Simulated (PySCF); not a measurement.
Input of a run (PBE0-D3(BJ)/def2-SVP geometry optimisation, gas phase (PySCF 2.14.0)), started from GFN2-xTB:
```
{"job": {"xc": "PBE0", "basis": "def2-SVP", "d3": "d3bj", "grid": 1, "kind": "geom"}, "charge": 0, "multiplicity": 1}
C     -1.944700     0.725615     0.461518
C     -0.996210     0.268890    -0.637720
O      0.339837     0.255225    -0.151193
B      1.094955    -0.816313     0.031114
F      0.621133    -2.036838    -0.281274
As     2.915405    -0.589730     0.876818
H     -2.957468     0.782413     0.072077
H     -1.647716     1.705369     0.826932
H     -1.922260     0.023713     1.292250
H     -1.018055     0.970627    -1.478150
H     -1.273092    -0.728927    -0.994005
H      3.155535     0.729307     0.209431
H      3.628249    -1.288864    -0.245526
```

Output (energies in Eh, forces in Eh/bohr):
```
step   0  E = -2515.26538898  max force = 0.014720
step   1  E = -2515.26717442  max force = 0.004722
step   2  E = -2515.26737333  max force = 0.001120
step   3  E = -2515.26738378  max force = 0.001197
step   4  E = -2515.26737872  max force = 0.001038
step   5  E = -2515.26739012  max force = 0.000617
step   6  E = -2515.26739215  max force = 0.000575
step   7  E = -2515.26739092  max force = 0.000511
step   8  E = -2515.26739027  max force = 0.000477
step   9  E = -2515.26739014  max force = 0.000457
step  10  E = -2515.26739015  max force = 0.000452
step  11  E = -2515.26739014  max force = 0.000449
step  12  E = -2515.26739013  max force = 0.000448
step  13  E = -2515.26739011  max force = 0.000447
step  14  E = -2515.26739009  max force = 0.000446
step  15  E = -2515.26739006  max force = 0.000445
step  16  E = -2515.26739003  max force = 0.000444
step  17  E = -2515.26738999  max force = 0.000443
step  18  E = -2515.26738996  max force = 0.000442
step  19  E = -2515.26738992  max force = 0.000441
step  20  E = -2515.26738987  max force = 0.000440
step  21  E = -2515.26738983  max force = 0.000438
step  22  E = -2515.26738978  max force = 0.000437
step  23  E = -2515.26738972  max force = 0.000436
step  24  E = -2515.26738967  max force = 0.000435
step  25  E = -2515.26738962  max force = 0.000434
step  26  E = -2515.26738956  max force = 0.000433
step  27  E = -2515.26738950  max force = 0.000432
step  28  E = -2515.26738944  max force = 0.000431
step  29  E = -2515.26738937  max force = 0.000430
step  30  E = -2515.26738931  max force = 0.000429
step  31  E = -2515.26738924  max force = 0.000429
step  32  E = -2515.26738918  max force = 0.000427
step  33  E = -2515.26738910  max force = 0.000426
step  34  E = -2515.26738903  max force = 0.000426
step  35  E = -2515.26738895  max force = 0.000424
step  36  E = -2515.26738888  max force = 0.000423
step  37  E = -2515.26738880  max force = 0.000422
step  38  E = -2515.26738872  max force = 0.000421
step  39  E = -2515.26738865  max force = 0.000421
step  40  E = -2515.26738857  max force = 0.000420
step  41  E = -2515.26738848  max force = 0.000419
step  42  E = -2515.26738840  max force = 0.000417
step  43  E = -2515.26738832  max force = 0.000416
step  44  E = -2515.26738823  max force = 0.000415
step  45  E = -2515.26738815  max force = 0.000414
optimisation converged
```

Question: Summarise the run.

Answer: The energy falls by 5.2 kJ/mol over 46 energy and gradient evaluations, the largest force component goes from 0.0147 to 4.1e-04 Eh/bohr, and the atoms move by 0.113 Å rms after alignment. Among the bonds, B4–As6 and As6–H12 change most and about equally (+0.022 Å). Bonds longer at the end by more than 0.005 Å: 9 of 12; shorter: 2. Among the angles that change most is H12–As6–H13, from 90.1° to 94.1°. Among the dihedrals that turn most is O3–B4–As6–H13, from -126° to -139°. The energy rose by more than 1e-6 Eh at steps 4 and 7. The first step brought 89 % of the lowering. Warning given: forces and energy converged, displacements not (flat surface).

Question: What are the final bond lengths?

Answer: C1–C2 1.511 Å, C2–O3 1.423 Å, O3–B4 1.339 Å, B4–F5 1.336 Å, B4–As6 2.042 Å, C1–H7 1.100 Å, C1–H8 1.100 Å, C1–H9 1.101 Å, C2–H10 1.101 Å, C2–H11 1.101 Å, As6–H12 1.520 Å, As6–H13 1.522 Å. Numbering counts from 1 in the input's order; the species is `CCOB(F)[AsH2]`.

The run used 137 basis functions and 143 SCF cycles in all. Time: 5.9 min of wall time; peak memory 0.59 GiB. Hardware: one thread, Arm Neoverse N1 (aarch64), shared host.

PBE0-D3(BJ)/def2-SVP frequencies: not computed here. One conformer, not necessarily the lowest. The optimiser warned: forces and energy converged, displacements not (flat surface).
